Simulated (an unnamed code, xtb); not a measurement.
One start relaxed at several levels (xtb for GFN2-xTB, else the unnamed code in def2-TZVPD; the unnamed code runs restricted): [SiH2F3]−, start shape: pentagonal planar.

```xyz
6

Si    -0.0412     0.0477    -0.0269
H     -0.1144     1.0683    -0.9637
H     -1.3166     0.5904     0.0292
F     -0.8872    -0.7629     1.1224
F      0.9450    -1.0954     0.6171
F      1.4143     0.1519    -0.7782
```
Charge -1, spin multiplicity 1.

The start has about C2v symmetry, which a relaxation tends to keep; saddle points are then followed down their imaginary modes, and whether a run stops on one can hang on numerical noise. Bonds are judged by distance (1.2 times the sum of covalent radii, 1.32 for bridging hydrogen, 1.5 where pieces are held stiffly; atoms across a flat four-ring of two O, N, S or halogen bridges, and doubly bridged s-block atoms, are not joined).

| level | first stationary point | lowering from it (kcal/mol) | final structure | point group | F–Si bonds (Å) | Si–H bonds (Å) | lowest mode (cm⁻¹) | rough cost (core-s, shared machine) |
|---|---|---|---|---|---|---|---|---|
| GFN2-xTB | minimum | 0.0 | same bonds, trigonal bipyramidal, trans F/F | C2v | 1.631 to 1.718 | 1.470 | 210 | - |
| PBE0-D3(BJ) | saddle of order 3, 1590i, 345i, 240i cm⁻¹ | 145.3 | same bonds, trigonal bipyramidal, trans F/F | C2v | … | … | … | 400 |

Q: Estimate the withheld PBE0-D3(BJ) entries.

A: 
- PBE0-D3(BJ), F–Si bonds (Å): 1.640 to 1.710
- PBE0-D3(BJ), Si–H bonds (Å): 1.504
- PBE0-D3(BJ), lowest mode (cm⁻¹): 254

GFN2-xTB: The run left the plane of its flat start without a push: numerical noise or an electronic solution of lower symmetry broke it.
